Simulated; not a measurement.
`[OH][Ge]1([SH])[CH2][O]1` + H–F → `[OH][Ge]1([F])[CH2][O]1` + H₂S at 298.15 K and 1 bar (ligand exchange at a Ge–S bond).

Isolated molecules relaxed with PBE0-D4/def2-TZVP; ΔE leaves out vibrations. CCSD(T)/CBS adds triple-zeta CCSD(T) − MP2 to the extrapolated MP2 energy (def2 sets, frozen cores). This one scheme is used for every species. For Ge outer-core shells are correlated without core-valence functions, which leaves a few kJ/mol of doubt a bond. Scalar relativity is left out up to krypton. Each species was taken in one conformer, which may not be the lowest.

```tsv
species	CCSD(T)/CBS energy (Eh)	H − E (kJ/mol)	S (J/(mol·K))
`[OH][Ge]1([SH])[CH2][O]1`	-2664.69959	162.1	360.4
H–F	-100.39570	33.5	173.6
`[OH][Ge]1([F])[CH2][O]1`	-2366.12191	140.4	333.5
H₂S	-398.97279	49.9	205.7
```

H − E and S are ideal-gas, rigid-rotor, harmonic terms from PBE0-D4/def2-TZVP, for one conformer and one mirror image of each species. 1 Eh = 2625.50 kJ/mol, R = 8.31446 J/(mol·K).

Q: By hand: ΔE, ΔH, ΔS and ΔG.

A: ΔE = (-2366.12191) + (-398.97279) − (-2664.69959) − (-100.39570) = 0.00059 Eh = 1.5 kJ/mol. Δ(H − E) = 140.4 + 49.9 − 162.1 − 33.5 = -5.3, so ΔH = -3.8 kJ/mol. ΔS = 333.5 + 205.7 − 360.4 − 173.6 = 5.2 J/(mol·K). ΔG = -3.8 − 298.15 × (5.2)/1000 = -5.4 kJ/mol.

Q: By hand: the equilibrium constant, and the temperature at which ΔG would vanish if ΔH and ΔS stayed fixed.

A: log₁₀ K = −ΔG/(RT ln 10) = 0.9. ΔH and −TΔS have one sign here, so there is no such temperature. One of them is within its doubt of zero, so this could turn.

TΔS isn't small against ΔH here. The sign of ΔG lies within the doubt. A doubt of 5 kJ/mol in ΔE shifts log₁₀ K by 0.9 here. Other conformers and mirror images would add mixing entropy, several J/(mol·K) or more a flexible species. These are equilibria of isolated gas molecules and say nothing of rates. Largest T1 diagnostic: 0.013 (customary marks: 0.02 for closed shells, 0.045 for open ones).

Wall times of runs on species here (2 to 9 atoms): PBE0-D4/def2-TZVP relaxation (4 runs), 0.6 to 75 s each; PBE0-D4/def2-TZVP vibrational analysis (4 runs), 1.2 s to 3.7 min each. They ran on 2 to 4 threads of Arm Neoverse V1 (where recorded). Some hosts were shared, and the program was a development build.
